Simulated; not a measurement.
Pu53+, 41 electrons, occupied as [Kr] 4d5.

Method: non-relativistic Kohn-Sham, LB94 model potential, spin-polarised, spherical densities, point nucleus; open shells are filled with parallel spins first (spin-orbit coupling, left out, can overturn this in heavy ions); relativity is left out, which matters for an element this heavy; computed with a radial shooting solver on a logarithmic mesh with Libxc functionals.

Energy parts (hartree):
part                   energy
kinetic            24965.3700
electron-nucleus  -54597.6039
Hartree             5023.6909
(The LB94 potential has no energy functional, so no total or exchange-correlation energy is given.)

Orbitals (lengths in bohr, moments of r in powers of bohr; r(90%) holds 90 % of the orbital's charge):
| orbital | occ. | eigenvalue (hartree) | <1/r> | <r> | <r^4> | r(90%) |
|---|---|---|---|---|---|---|
| 1s down | 1 | -3971.033 | 93.48 | 0.01607 | 2.995e-07 | 0.0285 |
| 1s up | 1 | -3971.017 | 93.48 | 0.01607 | 2.995e-07 | 0.0285 |
| 2s up | 1 | -776.3983 | 22.20 | 0.06716 | 0.00004649 | 0.103 |
| 2s down | 1 | -776.2514 | 22.21 | 0.06715 | 0.00004646 | 0.103 |
| 2p up | 3 | -755.3557 | 22.26 | 0.05660 | 0.00002875 | 0.0912 |
| 2p down | 3 | -755.2785 | 22.26 | 0.05659 | 0.00002872 | 0.0912 |
| 3s down | 1 | -269.6584 | 8.891 | 0.1646 | 0.001386 | 0.239 |
| 3s up | 1 | -269.6337 | 8.898 | 0.1646 | 0.001387 | 0.239 |
| 3p up | 3 | -259.5974 | 8.862 | 0.1558 | 0.001192 | 0.231 |
| 3p down | 3 | -259.5697 | 8.854 | 0.1559 | 0.001192 | 0.231 |
| 3d up | 5 | -241.0637 | 8.791 | 0.1347 | 0.0007462 | 0.206 |
| 3d down | 5 | -240.9046 | 8.785 | 0.1349 | 0.0007478 | 0.207 |
| 4s up | 1 | -129.0364 | 4.458 | 0.3231 | 0.01883 | 0.455 |
| 4s down | 1 | -128.5433 | 4.462 | 0.3230 | 0.01884 | 0.455 |
| 4p up | 3 | -124.3918 | 4.415 | 0.3182 | 0.01826 | 0.452 |
| 4p down | 3 | -123.9102 | 4.421 | 0.3181 | 0.01826 | 0.452 |
| 4d up | 5 | -116.0949 | 4.328 | 0.3046 | 0.01628 | 0.442 |
| 4d down | 0 | -115.6763 | 4.341 | 0.3041 | 0.01623 | 0.442 |

The highest occupied level is 4d up at -3159.1 eV. The spin density at the nucleus is -3.73 e/bohr^3 (1s 1.52, 2s -14.96, 3s 14.67, 4s -4.96). Spin moment in Bohr magnetons: 5. The density falls to 0.001 e/bohr^3 at r = 0.86 bohr. The electron density at the nucleus is 6.005e+05 e/bohr^3. For comparison, the ionisation energy in NIST's Atomic Spectra Database is 3146 eV (theoretical). In exact Kohn-Sham theory the highest level is minus the ionisation energy; the functional's error, spin-orbit coupling or QED terms that a run lacks, the filling of open shells and the uncertainty of a tabulated value can all part the two. Summed over all electrons, <r^2> = 1.924 bohr^2, which gives a Langevin (diamagnetic) susceptibility term of -1.52 x 10^-6 cm^3/mol.

The calculation behind this needed 0.28 s on one thread (processor not recorded).
